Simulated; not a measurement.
Saddle point of CH₇Cl₂FSi₂, singlet (CH₆Cl₂Si₂ ([CH3][Si]([SiH3])([Cl])[Cl]) + HF → CH₃Cl₂FSi ([CH3][Si]([F])([Cl])[Cl]) + SiH₄; bonds formed: Si1–F7, Si2–H6; bonds broken: Si1–Si2, H6–F7), PBE0-D4/def2-TZVP structure:

```
13
angstrom
Si -0.6690 0.2884 -0.1442
Si 0.6760 -1.7828 0.7486
Cl -0.8799 -1.0758 -1.7549
Cl -2.5939 0.3664 0.5314
C 0.0228 1.7532 -1.0315
H 0.3028 -0.1134 1.2727
F -0.0144 1.0111 1.5392
H 1.3690 -1.8326 2.0712
H -0.4115 -2.7815 0.7292
H 1.6777 -1.9485 -0.3257
H 1.0862 1.5885 -1.2279
H -0.4835 1.8781 -1.9897
H -0.0824 2.6489 -0.4182
```

Energies are electronic, without zero-point energy. Barriers and step energies count from the start structure reached by relaxing down the imaginary mode; all methods use the PBE0-D4 structures, on which another method's saddle can fall below an end. Basis: def2-TZVPP, with def2-QZVPP for the basis limit; cores frozen in the correlated methods. B3LYP uses VWN-RPA correlation. Extrapolation: Hartree–Fock as exp(−7.88 √X), correlation as X^−2.97.

| method | barrier (eV) | step energy (eV) |
| --- | --- | --- |
| SPW92 | ? | -1.222 |
| PBE-D4 | 1.356 | -1.226 |
| BLYP-D4 | 1.525 | -1.421 |
| r2SCAN-D4 | 1.437 | -1.483 |
| B97M-V | 1.610 | -1.545 |
| PBE0-D4 | ? | -1.308 |
| B3LYP-D4 | 1.693 | -1.478 |
| r2SCAN0-D4 | 1.623 | -1.496 |
| BHLYP-D4 | ? | -1.580 |
| CAM-B3LYP-D4 | 1.706 | -1.578 |
| wB97X-V | 1.683 | -1.501 |
| wB97M-V | 1.600 | -1.546 |
| B2PLYP | 1.741 | -1.569 |
| PBE-QIDH | 1.716 | -1.451 |
| RPA on PBE | 1.738 | -1.540 |
| HF | 2.556 | -1.866 |
| MP2 | 1.703 | -1.523 |
| CCSD | 1.937 | -1.559 |
| CCSD(T) | 1.793 | -1.505 |

Task: Fill in the withheld barriers. (To be estimated.)

Result: By the calculation: SPW92 1.005; PBE0-D4 1.588; BHLYP-D4 1.944 eV. Each is the energy of the saddle less that of the start structure, by the same method.

For comparison, the barrier by CCSD(T) at an estimated basis limit (MP2 extrapolated from triple and quadruple zeta, plus CCSD(T) − MP2 in triple zeta) is 1.754 eV.

T1 diagnostic: at most 0.013.

Labels in which every atom is bracketed show which atoms are joined, not bond orders.

For scale, one of the runs: CCSD(T)/def2-TZVPP, 328 basis functions, launched by `dft run in.yaml --threads 4 --pin off --events-out ev --progress --plain --max-ram 66560MiB --backend cuda --devices 0, --max-vram 37GiB`. Time: 9.5 s of wall clock on 4 CPU threads of an AMD EPYC 7R13 and a share of one NVIDIA H100; the host was shared. Peak host memory: 0.84 GiB.
